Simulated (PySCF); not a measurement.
H5InO4, singlet, geometry from GFN2-xTB (such geometries of metal compounds can be far from the true shape) (all electrons, no relativity), with bond 7-6 at 2.4 times its length.

Input for PySCF:
```python
from pyscf import gto, scf, mcscf
import numpy

mol = gto.Mole()
mol.atom = '''
    In    0.14111914   -0.09339987   -0.09521127
    O     1.01104299    1.63693301   -0.25195585
    H     1.95911494    1.52513465   -0.24190365
    O     1.24053138   -1.58938630    0.47685754
    H     0.69516766   -2.33772578    0.71137381
    O    -1.51228324   -0.50128886   -1.06563549
    H    -1.18548515   -1.79354911   -2.92750468
    O    -1.36543355    0.93228420    1.35437956
    H    -2.10656782    0.76496263    0.75708544
    H    -1.07729584    1.83561626    1.17104480
'''
mol.basis = 'sto-3g'
mol.verbose = 4
mol.build()

mf = scf.RHF(mol)
mf.kernel()
mc = mcscf.CASSCF(mf, 6, 6)
mc.fix_spin_(ss=0.0)
mc = mc.state_average_([0.5, 0.5])
mc.kernel()
```

Problem. What does this run give for the nuclear repulsion energy, SCF-reference Mulliken (on the basis functions themselves) charges in atom order, number of basis functions, SCF-reference HOMO energy, SCF-reference HOMO-LUMO gap, SCF-reference dipole moment?…

Solution. 
```yaml
nuclear_repulsion_energy: 558.4744 Eh
SCF-reference Mulliken (on the basis functions themselves) charges in atom order: In1 1.04, O2 -0.51, H3 0.13, O4 -0.49, H5 0.12, O6 -0.30, H7 -0.15, O8 -0.35, H9 0.25, H10 0.26
number_of_basis_functions: 52
SCF-reference HOMO energy: -4.92 eV
SCF-reference HOMO-LUMO gap: 8.42 eV
SCF-reference dipole moment: 3.87 D
```

Problem. Roughly what does it cost on one core?

Solution. very roughly 21 core-seconds.
